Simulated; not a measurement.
Reaction (formal exchange of groups at a C–Si bond): `NC[SiH2][SiH2]Cl` + `[F][ZnH]` → `N[CH2][Zn][F]` + `[SiH3][SiH2]Cl`

Calculated with an electronic-structure code (gas phase, PBE0-D4/def2-TZVP geometries, no zero-point term in ΔE). CBS: MP2 limit from def2 TZ/QZ plus the TZ coupled-cluster correction, frozen cores. Scalar relativity is left out up to krypton. One conformer a species, not always the lowest.

| species | SCS-MP2/def2-QZVPP energy (Eh) |
| --- | --- |
| `NC[SiH2][SiH2]Cl` | -1135.39877 |
| `[F][ZnH]` | -1878.70128 |
| `N[CH2][Zn][F]` | -1973.20821 |
| `[SiH3][SiH2]Cl` | -1040.88580 |

Question: Work out ΔE.

Answer: ΔE = (-1973.20821) + (-1040.88580) − (-1135.39877) − (-1878.70128) = 0.00604 Eh = +15.9 kJ/mol. CCSD(T)/CBS gives +17.3 kJ/mol.

Largest T1 diagnostic among the species: 0.018.

In def2-TZVPP, CCSD(T) changes the Hartree–Fock value by −4.0 kJ/mol (the triples alone add −0.2 kJ/mol) and MP2 by −6.4 kJ/mol. From PBE to PBE0 (25 % exact exchange), in def2-TZVPP and without D4, ΔE moves by +4.1 kJ/mol.

Wall-clock times of runs on species here: CCSD(T)/def2-TZVPP single point (2 runs), 23 s to 2.8 min each. They ran on 2 to 4 threads of Intel Xeon at 2.6 GHz (where recorded). Some shared hosts; development build.
